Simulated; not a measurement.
Values are calculated unless marked as measured or tabulated.
Species: Ge. Configuration: [Ar] 3d10 4s2 4p2 (the NIST ground configuration). Level of theory: scalar-relativistic Kohn-Sham, LDA (Slater exchange, Perdew-Wang correlation), spin-polarised, spherical densities, finite nucleus; open shells are filled with parallel spins first; Fermi nuclear charge, rms radius 4.0742 fm (a radial shooting solver on a logarithmic mesh with Libxc functionals).

Unscreened Slater integrals over Kohn-Sham orbitals (eV). They are taken over the spin-up orbitals.

F0(4p,4p): 8.7139
F2(4p,4p): 4.4115
F0(4p,4s): 9.8701
G1(4p,4s): 6.1438
F0(4p,3d): 11.596
F2(4p,3d): 2.0441
G1(4p,3d): 0.75240
G3(4p,3d): 0.63631
F0(4p,3p): 11.688
F2(4p,3p): 1.7369
G0(4p,3p): 0.39849
G2(4p,3p): 0.45046
F0(4s,4s): 11.662
F0(4s,3d): 14.981
G2(4s,3d): 1.4191
F0(4s,3p): 15.165
G1(4s,3p): 0.86728
F0(3d,3d): 34.187
F2(3d,3d): 15.863
F4(3d,3d): 9.8785
F0(3d,3p): 35.844
F2(3d,3p): 16.931
G1(3d,3p): 20.766
G3(3d,3p): 12.673
F0(3p,3p): 37.959
F2(3p,3p): 18.934

Derived for the open shells (J is the average intra-shell exchange parameter used in DFT+U). 4p: J = F2/5 = 0.8823 eV; in LS coupling 1D lies 6 F2/25 = 1.059 eV above 3P.

Run time: the calculation behind this took 0.22 s of wall time on one thread of Arm Neoverse N1. The host was shared with other jobs.
